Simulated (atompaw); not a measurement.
Logarithmic derivatives: silver (Ag), PAW (atompaw)

| Item | Value |
| --- | --- |
| Element | silver (Ag) |
| Generator | atompaw 4.2.0.5 |
| Type | PAW |
| Functional | PBE |
| Relativity | scalar-relativistic |
| Frozen core | [Ar] 3d10 |
| Valence charge | 19 |
| Reference configuration | 4s2 4p6 4d10 5s0.75 5p0.25 |
| Partial waves | 4s (bound): rc 1.50 bohr; 5s (bound): rc 1.90 bohr; 4p (bound): rc 1.65 bohr; 5p (bound): rc 2.20 bohr; 4d (bound): rc 2.20 bohr; 4d channel at 0.35 Ry: rc 2.20 bohr |
| Local potential | troulliermartins scheme with l = 3 at 0 Ry, radius 1.80 bohr |
| Core correction | smooth core density matched at 1.40 bohr |
| Augmentation charge | besselshape compensation charge, radius 2.15 bohr; PAW radius 2.20 bohr; waves and projectors: custom polynom vanderbiltortho |

The phase is arctan(r·u′/u) with u = r·R(r), unwrapped; energies in Ry, scanned from -9 to 5 Ry. A pole is an energy at which the radial function vanishes at the test radius. The pseudo phase is shifted by a multiple of π to meet the all-electron one at the reference energy, and phase errors are pseudo minus all-electron; the curves can meet again beyond the range given. Levels narrower than the energy grid can be missing from the lists of poles.

Problem. For each channel, where are the poles, and over which energies does the pseudopotential scatter like the atom?

Solution.

| channel | radius (bohr) | reference energy (Ry) | poles, all-electron | poles, pseudo | unbroken range about the reference energy with phases within 0.05 rad | phase error 1 Ry above the reference energy (rad) |
| --- | --- | --- | --- | --- | --- | --- |
| s | 2.22 | -0.35 | -6.99, 3.65 | -6.99, 3.54 | the whole range | -0.002 |
| p | 2.22 | -0.08 | -4.25 | -4.25, 4.21 | below 3.3 | -0.018 |
| d | 2.22 | -0.59 | -0.10 | -0.10 | the whole range | +0.000 |

Phases in the s channel:

```json
{"E (Ry)": "-9.00", "all-electron": "1.404", "pseudo": "1.404"}
{"E (Ry)": "-8.52", "all-electron": "1.397", "pseudo": "1.397"}
{"E (Ry)": "-8.04", "all-electron": "1.387", "pseudo": "1.387"}
{"E (Ry)": "-7.56", "all-electron": "1.368", "pseudo": "1.368"}
{"E (Ry)": "-7.08", "all-electron": "0.765", "pseudo": "0.765"}
{"E (Ry)": "-6.60", "all-electron": "-1.734", "pseudo": "-1.734"}
{"E (Ry)": "-6.12", "all-electron": "-1.757", "pseudo": "-1.757"}
{"E (Ry)": "-5.64", "all-electron": "-1.772", "pseudo": "-1.772"}
{"E (Ry)": "-5.16", "all-electron": "-1.786", "pseudo": "-1.786"}
{"E (Ry)": "-4.68", "all-electron": "-1.801", "pseudo": "-1.801"}
{"E (Ry)": "-4.20", "all-electron": "-1.819", "pseudo": "-1.819"}
{"E (Ry)": "-3.72", "all-electron": "-1.840", "pseudo": "-1.841"}
{"E (Ry)": "-3.24", "all-electron": "-1.867", "pseudo": "-1.867"}
{"E (Ry)": "-2.76", "all-electron": "-1.901", "pseudo": "-1.902"}
{"E (Ry)": "-2.28", "all-electron": "-1.949", "pseudo": "-1.949"}
{"E (Ry)": "-1.80", "all-electron": "-2.018", "pseudo": "-2.018"}
{"E (Ry)": "-1.32", "all-electron": "-2.128", "pseudo": "-2.129"}
{"E (Ry)": "-0.84", "all-electron": "-2.328", "pseudo": "-2.328"}
{"E (Ry)": "-0.36", "all-electron": "-2.737", "pseudo": "-2.737"}
{"E (Ry)": "0.12", "all-electron": "-3.453", "pseudo": "-3.454"}
{"E (Ry)": "0.60", "all-electron": "-4.036", "pseudo": "-4.037"}
{"E (Ry)": "1.08", "all-electron": "-4.323", "pseudo": "-4.325"}
{"E (Ry)": "1.56", "all-electron": "-4.472", "pseudo": "-4.474"}
{"E (Ry)": "2.04", "all-electron": "-4.561", "pseudo": "-4.564"}
{"E (Ry)": "2.52", "all-electron": "-4.621", "pseudo": "-4.625"}
{"E (Ry)": "3.00", "all-electron": "-4.666", "pseudo": "-4.671"}
{"E (Ry)": "3.48", "all-electron": "-4.701", "pseudo": "-4.708"}
{"E (Ry)": "3.96", "all-electron": "-4.731", "pseudo": "-4.741"}
{"E (Ry)": "4.44", "all-electron": "-4.758", "pseudo": "-4.771"}
{"E (Ry)": "4.92", "all-electron": "-4.784", "pseudo": "-4.803"}
```

The atompaw run behind this took 4 s of wall time on one thread (processor not recorded).
